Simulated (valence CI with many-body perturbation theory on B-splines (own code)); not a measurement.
Values are calculated unless marked as measured or tabulated.
# Ladder of approximations for Cf⁹²⁺

Method: relativistic CI+MBPT: four valence electrons over a frozen Dirac-Fock core [He], radial functions for each j: 11 s, 11 p, 9 d, 7 f, 5 g, 2 h, 1 i, with the one-electron correlation potential Σ1 (screened to all orders), the two-electron term Σ2, the three-electron term Σ3, Breit, model QED; selected single and double excitations, second order for the rest (own B-spline code, finite nucleus).

The last digits are not significant, and no measured levels were compared; by estimate large intervals hold to a few tenths of a per cent, small ones and those within an open d or f shell to about a per cent. Among the levels kept, up to 340 cm⁻¹ of a level comes from second order outside the variational space, and about a tenth of that is noise between levels of different J, which matters for small intervals.

Each rung adds one term. CI alone is the Dirac-Coulomb CI over the frozen core; QED comes last and gives the full result, which names the levels. Energies are above (2s^2 2p1/2^2) J=0 on the same rung, in eV.

Levels are named by their leading jj configuration (3d3/2^4 stands for four electrons in 3d with j = 3/2), which in mixed levels can hold well under half, so a name can repeat and another be missing. Letters in brackets count levels of one name in rising energy.

```
                     Level  CI alone   + Σ1   + Σ2   + Σ3  + Breit   Full
    (2s^2 2p1/2 2p3/2) J=1      5551   5552   5552   5552     5478   5479
    (2s^2 2p1/2 2p3/2) J=2      5586   5587   5587   5586     5492   5494
    (2s 2p1/2^2 2p3/2) J=2      6055   6055   6054   6054     6020   5972
    (2s 2p1/2^2 2p3/2) J=1      6178   6177   6177   6177     6153   6104
        (2s^2 2p3/2^2) J=2     11184  11185  11185  11185    11035  11038
        (2s^2 2p3/2^2) J=0     11259  11260  11260  11260    11132  11135
(2s 2p1/2 2p3/2^2) J=2 [a]     11566  11566  11566  11566    11466  11419
    (2s 2p1/2 2p3/2^2) J=3     11644  11644  11644  11644    11511  11464
    (2s 2p1/2 2p3/2^2) J=0     11705  11706  11706  11705    11625  11577
(2s 2p1/2 2p3/2^2) J=1 [a]     11753  11754  11753  11753    11657  11610
(2s 2p1/2 2p3/2^2) J=2 [b]     11774  11774  11774  11774    11660  11612
(2s 2p1/2 2p3/2^2) J=1 [b]     11763  11764  11763  11763    11667  11620
     (2p1/2^2 2p3/2^2) J=2     12283  12283  12282  12282    12230  12133
     (2p1/2^2 2p3/2^2) J=0     12359  12359  12358  12358    12328  12231
          (2s 2p3/2^3) J=2     17282  17283  17283  17283    17116  17070
          (2s 2p3/2^3) J=1     17405  17406  17405  17405    17248  17202
       (2p1/2 2p3/2^3) J=1     17862  17863  17862  17862    17751  17655
       (2p1/2 2p3/2^3) J=2     17897  17897  17897  17896    17766  17670
       (2s^2 2p1/2 3s) J=0     20989  20990  20990  20990    20892  20900
       (2s^2 2p1/2 3s) J=1     20997  20997  20997  20997    20895  20903
    (2s^2 2p1/2 3p1/2) J=1     21133  21133  21133  21133    21044  21037
    (2s^2 2p1/2 3p1/2) J=0     21209  21210  21210  21209    21129  21123
       (2s 2p1/2^2 3s) J=1     21450  21450  21450  21449    21405  21363
       (2s 2p1/2^2 3s) J=0     21509  21509  21509  21509    21469  21427
    (2s 2p1/2^2 3p1/2) J=1     21604  21604  21603  21603    21572  21515
    (2s 2p1/2^2 3p1/2) J=0     21600  21600  21600  21599    21576  21519
    (2s^2 2p1/2 3p3/2) J=2     22807  22807  22807  22807    22698  22693
    (2s^2 2p1/2 3p3/2) J=1     22803  22804  22804  22803    22700  22695
    (2s^2 2p1/2 3d3/2) J=2     22900  22901  22901  22901    22793  22784
    (2s^2 2p1/2 3d3/2) J=1     22932  22933  22933  22933    22822  22813
    (2s 2p1/2^2 3p3/2) J=2     23258  23258  23258  23257    23177  23149
```

(1) How does the ionisation energy move along the ladder, and which term matters most?

Answers

(1) CI alone 36591, + Σ1 36592, + Σ2 36592, + Σ3 36592, + Breit 36476, + QED 36468 eV. The largest step is Breit, -116 eV. NIST lists 36500 ± 400 eV (theoretical).

Run time: the calculation behind this took 3.3 min of wall time on one thread of Arm Neoverse V1. The host was shared with other jobs.
